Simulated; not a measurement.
`C[CH2][Mg][Cl]` + NH₃ → `C[CH2][Mg][NH2]` + HCl at 700 K and 1 bar (ligand exchange at a Mg–Cl bond).

Calculated with an electronic-structure code (gas phase, PBE0-D4/def2-TZVP geometries, no zero-point term in ΔE). CBS: MP2 limit from def2 TZ/QZ plus the TZ coupled-cluster correction, frozen cores. This one scheme is used for every species. For Mg outer-core shells are correlated without core-valence functions, which leaves a few kJ/mol of doubt a bond. Each species was taken in one conformer, which may not be the lowest.

```csv
species,CCSD(T)/CBS energy (Eh),H − E (kJ/mol),S (J/(mol·K))
`C[CH2][Mg][Cl]`,-738.85772,236.1,430.5
NH₃,-56.50880,116.9,226.5
`C[CH2][Mg][NH2]`,-334.92798,307.9,474.2
HCl,-460.38127,38.4,211.8
```

H − E and S are ideal-gas, rigid-rotor, harmonic terms from PBE0-D4/def2-TZVP, for one conformer and one mirror image of each species. 1 Eh = 2625.50 kJ/mol, R = 8.31446 J/(mol·K).

**Question.** By hand: ΔE, ΔH, ΔS and ΔG.

**Answer.** ΔE = (-334.92798) + (-460.38127) − (-738.85772) − (-56.50880) = 0.05727 Eh = 150.4 kJ/mol. Δ(H − E) = 307.9 + 38.4 − 236.1 − 116.9 = -6.7, so ΔH = 143.7 kJ/mol. ΔS = 474.2 + 211.8 − 430.5 − 226.5 = 29.0 J/(mol·K). ΔG = 143.7 − 700 × (29.0)/1000 = 123.4 kJ/mol.

**Question.** By hand: the equilibrium constant, and the temperature at which ΔG would vanish if ΔH and ΔS stayed fixed.

**Answer.** log₁₀ K = −ΔG/(RT ln 10) = -9.2. ΔG = 0 at ΔH/ΔS = 4955 K, far beyond where these terms or the molecules hold.

ΔH outweighs TΔS. A doubt of 5 kJ/mol in ΔE shifts log₁₀ K by 0.4 here. Other conformers and mirror images would add mixing entropy, several J/(mol·K) or more a flexible species. Modes under 60 cm⁻¹, often nearly free rotors, make the harmonic entropy too high. These are equilibria of isolated gas molecules and say nothing of rates. Largest T1 diagnostic: 0.009 (customary marks: 0.02 for closed shells, 0.045 for open ones).

Wall times of runs on species here (2 to 11 atoms): PBE0-D4/def2-TZVP relaxation (4 runs), 0.65 to 12 s each; PBE0-D4/def2-TZVP vibrational analysis (4 runs), 1.5 to 91 s each. They ran on 2 to 4 threads of AMD EPYC 7R13 or Arm Neoverse V2 (where recorded). Some hosts were shared, and the program was a development build.
